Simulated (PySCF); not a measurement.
## [Mn(NCH)6]2+: what the settings change

[Mn(NCH)6]2+ holds Mn(II), d5, at total charge +2. The structure is a PBE0-D3(BJ)/def2-SVP, IEF-PCM water geometry optimised for multiplicity 6; coordination octahedral, point group C1, metal–donor distances 2.23 Å.

```
19

Mn    0.0000    0.0000    0.0000
N     0.0009    2.2303   -0.0030
C     0.0179    3.3791    0.0055
H     0.0356    4.4662    0.0143
N    -0.0023   -2.2298   -0.0012
C    -0.0036   -3.3788    0.0029
H    -0.0053   -4.4660    0.0093
N    -0.0018   -0.0039    2.2279
C     0.0108   -0.0302    3.3764
H     0.0230   -0.0588    4.4634
N    -0.0023   -0.0021   -2.2298
C     0.0104    0.0003   -3.3786
H     0.0231    0.0023   -4.4658
N     2.2293    0.0033   -0.0048
C     3.3781    0.0151   -0.0160
H     4.4652    0.0280   -0.0270
N    -2.2321    0.0001   -0.0054
C    -3.3811   -0.0047   -0.0113
H    -4.4685   -0.0086   -0.0186
```

Method (PySCF 2.14, density fitting): CASSCF(5,5) with orbitals averaged over all microstates of the shell, strongly contracted NEVPT2 on the averaged canonical orbitals; basis x2c-TZVPall on the metal, x2c-SVPall elsewhere; spin-free X2C; IEF-PCM water; spin-orbit coupling by state interaction with the mean-field operator over all roots.

Base run: NEVPT2 ground state 6A1g-like, next 4T1g-like at 19949, then 4T1g-like at 19959 cm⁻¹, 10Dq(CASSCF) 8152, B(CASSCF) 1064, ζ 311 cm⁻¹, g 2.002 2.002 2.002, μeff(300 K) 5.92 μB.

**Question.** What happens with orbitals averaged over the highest spin alone?

**Answer.** NEVPT2 ground state 6A1g-like, next 4T1g-like at 20766, then 4T1g-like at 20774 cm⁻¹, 10Dq(CASSCF) 8220, B(CASSCF) 1102, ζ 320 cm⁻¹, g 2.002 2.002 2.002, μeff(300 K) 5.92 μB.

Time and hardware: of two timed runs behind this (inputs of 19 atoms), the shorter took 39 s of wall time and the longer 54 s, on one thread of Arm Neoverse V2. The hosts were shared with other jobs, which can slow a run.
